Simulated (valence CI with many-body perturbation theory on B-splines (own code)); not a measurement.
Results of a calculation; reference values are marked as such.
**From CI to CI+MBPT in Rn62+**

Level of theory: configuration interaction combined with many-body perturbation theory (CI+MBPT): six valence electrons over a frozen Dirac-Fock core [Ar], radial functions for each j: 7 s, 7 p, 8 d, 6 f, 4 g, 1 h, with the one-electron correlation potential Σ1, the two-electron term Σ2, the three-electron term Σ3, Breit, model QED; selected CI, second order for the rest, scaled by the run's own slope (own B-spline code, finite nucleus).

The last digits are not significant, and no measured levels were compared; by estimate large intervals hold to a few tenths of a per cent, small ones and those within an open d or f shell to about a per cent. Core correlation moves these levels by up to 20000 cm⁻¹, and in measured spectra 5 to 20 % of such shifts remained as error; rates that hang on mixing are uncertain with them. Among the levels kept, up to 1100 cm⁻¹ of a level comes from second order outside the variational space, and about a tenth of that is noise between levels of different J, which matters for small intervals. The list stops below the first excitations out of the core. Only levels of the ground parity were solved; by the run's estimate the other parity begins above the list, which can be wrong where configurations are misplaced.

Each rung adds one term. CI alone is the Dirac-Coulomb CI over the frozen core; QED comes last and gives the full result, which names the levels. Energies are above (3d3/2^4 3d5/2^2) J=4 on the same rung, in cm⁻¹.

Levels are named by their leading jj configuration (3d3/2^4 stands for four electrons in 3d with j = 3/2), which in mixed levels can hold well under half, so a name can repeat and another be missing. Letters in brackets count levels of one name in rising energy.

| Level | CI alone | Σ1 | Σ2 | Σ3 | Breit | QED | Full |
| --- | --- | --- | --- | --- | --- | --- | --- |
| (3d3/2^4 3d5/2^2) J=2 | 76465 | +35 | -3951 | -1072 | +9769 | +5 | 81251 |
| (3d3/2^4 3d5/2^2) J=0 | 262869 | +152 | -7224 | -591 | +21048 | +54 | 276309 |
| (3d3/2^3 3d5/2^3) J=3 [a] | 1094780 | +3170 | +6125 | +1236 | -16294 | +2975 | 1091990 |
| (3d3/2^3 3d5/2^3) J=4 [a] | 1103720 | +3146 | +7411 | +1029 | -22917 | +2946 | 1095330 |
| (3d3/2^3 3d5/2^3) J=1 [a] | 1140160 | +3188 | +3979 | +825 | -8361 | +2973 | 1142770 |
| (3d3/2^3 3d5/2^3) J=6 | 1199130 | +3182 | +9467 | -1261 | -48532 | +2955 | 1164940 |
| (3d3/2^3 3d5/2^3) J=5 | 1192460 | +3177 | +7157 | +106 | -37119 | +2950 | 1168730 |
| (3d3/2^3 3d5/2^3) J=2 [a] | 1255870 | +3205 | +1352 | -785 | -18029 | +2952 | 1244560 |
| (3d3/2^3 3d5/2^3) J=3 [b] | 1273770 | +3219 | +1979 | +810 | -24098 | +2963 | 1258650 |
| (3d3/2^3 3d5/2^3) J=0 | 1354560 | +3215 | -2946 | +2661 | -17911 | +2925 | 1342500 |
| (3d3/2^3 3d5/2^3) J=4 [b] | 1416200 | +3284 | +1026 | -442 | -25539 | +2980 | 1397510 |
| (3d3/2^3 3d5/2^3) J=1 [b] | 1411200 | +3276 | -2543 | +1531 | -5188 | +2973 | 1411250 |
| (3d3/2^3 3d5/2^3) J=2 [b] | 1424700 | +3312 | -1912 | +1224 | -14868 | +3005 | 1415460 |
| (3d3/2^3 3d5/2^3) J=3 [c] | 1429510 | +3261 | -1461 | +425 | -16465 | +2950 | 1418220 |
| (3d3/2^2 3d5/2^4) J=2 [a] | 2241210 | +6331 | +11200 | +687 | -32833 | +5931 | 2232530 |
| (3d3/2^2 3d5/2^4) J=0 | 2261870 | +6322 | +10216 | +2253 | -27264 | +5902 | 2259300 |
| (3d3/2^2 3d5/2^4) J=4 [a] | 2305860 | +6336 | +12355 | -50 | -48045 | +5913 | 2282370 |
| (3d3/2^2 3d5/2^4) J=3 [a] | 2330390 | +6330 | +9632 | +1537 | -39917 | +5897 | 2313860 |
| (3d3/2^2 3d5/2^4) J=5 | 2356450 | +6363 | +13045 | -175 | -59897 | +5926 | 2321710 |
| (3d3/2^2 3d5/2^4) J=6 | 2395940 | +6373 | +14642 | -1286 | -73754 | +5923 | 2347840 |
| (3d3/2^2 3d5/2^4) J=3 [b] | 2419790 | +6395 | +8163 | +877 | -45497 | +5932 | 2395660 |
| (3d3/2^2 3d5/2^4) J=1 | 2427860 | +6354 | +5389 | +1523 | -35222 | +5888 | 2411790 |
| (3d3/2^2 3d5/2^4) J=4 [b] | 2460970 | +6377 | +8152 | +888 | -56173 | +5902 | 2426110 |
| (3d3/2^2 3d5/2^4) J=2 [b] | 2472700 | +6384 | +5086 | -103 | -44451 | +5906 | 2445520 |

The middle columns are the shifts that each term adds.

Problem. How does the ionisation energy move along the ladder, and which term matters most?

Solution. CI alone 6794.8, + Σ1 6797.0, + Σ2 6810.5, + Σ3 6810.9, + Breit 6807.1, + QED 6807.2 eV. The largest step is Σ2, 13.5 eV. NIST lists 6807 ± 15 eV (theoretical).

Run time: the calculation behind this took 4.5 min (wall time) on one thread of Intel Xeon at 2.3 GHz. The host was shared with other jobs, which can slow a run.
